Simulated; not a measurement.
Es6+, configuration [Rn] 5f7 (the NIST ground configuration). Method: scalar-relativistic Kohn-Sham, LB94 model potential, spin-polarised, spherical densities, finite nucleus; open shells are filled with parallel spins first (spin-orbit coupling, left out, can overturn this in heavy ions); Fermi nuclear charge, rms radius 5.85 fm (estimated from 0.836 A^(1/3) + 0.57 fm); computed with a radial shooting solver on a logarithmic mesh with Libxc functionals.

Unscreened Slater integrals over Kohn-Sham orbitals (hartree). They are taken over the spin-up orbitals.

| integral | value |
|---|---|
| F0(5f,5f) | 0.91768 |
| F2(5f,5f) | 0.46730 |
| F4(5f,5f) | 0.30933 |
| F6(5f,5f) | 0.22870 |
| F0(5f,6p) | 0.71133 |
| F2(5f,6p) | 0.31104 |
| G2(5f,6p) | 0.17939 |
| G4(5f,6p) | 0.13842 |
| F0(5f,6s) | 0.80735 |
| G3(5f,6s) | 0.23851 |
| F0(5f,5d) | 1.0301 |
| F2(5f,5d) | 0.51062 |
| F4(5f,5d) | 0.33599 |
| G1(5f,5d) | 0.62198 |
| G3(5f,5d) | 0.38791 |
| G5(5f,5d) | 0.27827 |
| F0(6p,6p) | 0.62327 |
| F2(6p,6p) | 0.34369 |
| F0(6p,6s) | 0.67325 |
| G1(6p,6s) | 0.41914 |
| F0(6p,5d) | 0.75232 |
| F2(6p,5d) | 0.26211 |
| G1(6p,5d) | 0.075317 |
| G3(6p,5d) | 0.073613 |
| F0(6s,6s) | 0.74563 |
| F0(6s,5d) | 0.87105 |
| G2(6s,5d) | 0.15325 |
| F0(5d,5d) | 1.1994 |
| F2(5d,5d) | 0.63549 |
| F4(5d,5d) | 0.43445 |

Derived for the open shells (J is the average intra-shell exchange parameter used in DFT+U). 5f: F4/F2 = 0.662, F6/F2 = 0.489, J = (286 F2 + 195 F4 + 250 F6)/6435 = 0.03903 hartree.

The calculation behind this took 2.1 s (wall time) on one thread (processor not recorded).
